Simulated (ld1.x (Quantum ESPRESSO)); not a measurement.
**How hard is this Cr RRKJ potential?**

```
Element                 : Cr (Z = 24)
Generator               : ld1.x (Quantum ESPRESSO) 7.5
Type                    : norm-conserving RRKJ (Kleinman–Bylander form)
Functional              : PBE
Relativity              : scalar-relativistic
Frozen core             : [Ne]
Valence charge          : 14
Reference configuration : 3s2 3p6 3d5 4s1 4p0
Partial waves           : 3p (bound): rc 0.85 bohr; 3d (bound): rc 1.20 bohr; 3s (bound): rc 1.15 bohr
Local potential         : the s channel
Core correction         : Bessel-smoothed model core, default radius (core density twice the valence density)
```

Occupied shells without a wave of their own: 4s. They enter only through the test configuration that unscreens the potential, and ld1.x also counts them in the model core charge.

The pseudo-atom Hamiltonian at the reference potential is diagonalised in spherical Bessel functions j_l(qr) that vanish at 20 bohr, with q² up to the cutoff. All-electron valence levels (Ry): 3p -3.3400, 4p -0.0727, 3d -0.2141, 3s -5.4382, 4s -0.2945.

Problem. How do the lowest levels (Ry) of each channel move with the cutoff, and are there ghosts?

Solution.

| cutoff (Ry) | p #1 | p #2 | p #3 | d #1 | s #1 | s #2 | s #3 | f #1 | f #2 | Σ f·Δε (mRy) |
| --- | --- | --- | --- | --- | --- | --- | --- | --- | --- | --- |
| 8 | -1.4927 | -0.0238 | 0.0720 | 0.0491 | -5.0089 | -0.2608 | 0.0091 | 0.1056 | 0.2273 | 13304.2 |
| 18 | -2.7792 | -0.0554 | 0.0553 | 0.0477 | -5.1923 | -0.2945 | 0.0046 | 0.1056 | 0.2273 | 5178.4 |
| 30 | -3.1995 | -0.0684 | 0.0506 | 0.0455 | -5.2891 | -0.2968 | 0.0043 | 0.1056 | 0.2273 | 2449.1 |
| 50 | -3.2465 | -0.0707 | 0.0498 | 0.0046 | -5.4221 | -0.3049 | 0.0034 | 0.1056 | 0.2273 | 1689.4 |
| 80 | -3.2785 | -0.0714 | 0.0496 | -0.1712 | -5.4290 | -0.3059 | 0.0032 | 0.1056 | 0.2273 | 603.2 |
| 120 | -3.3238 | -0.0731 | 0.0491 | -0.2139 | -5.4373 | -0.3062 | 0.0032 | 0.1056 | 0.2273 | 100.9 |
| 180 | -3.3393 | -0.0736 | 0.0489 | -0.2141 | -5.4381 | -0.3063 | 0.0032 | 0.1056 | 0.2273 | 5.2 |
| 300 | -3.3400 | -0.0736 | 0.0489 | -0.2141 | -5.4383 | -0.3063 | 0.0032 | 0.1056 | 0.2273 | 0.3 |
| 400 | -3.3401 | -0.0736 | 0.0489 | -0.2141 | -5.4383 | -0.3063 | 0.0032 | 0.1056 | 0.2273 | 0.0 |

Result: no extra level below or beside the all-electron valence levels (p, d, s, f tested); 10 mRy is reached at 180 Ry and 1 mRy at 230 Ry.

ld1.x takes every shell without a wave as core, so the model core holds the 4s electrons as well and exchange and correlation see them twice. This cancels in the reference configuration, but the file is broken for other ones, and its errors say nothing about a proper core correction. Its largest configuration-test error is -1135 meV.

Run time: the calculation behind this took 2.6 s on one thread (processor not recorded).
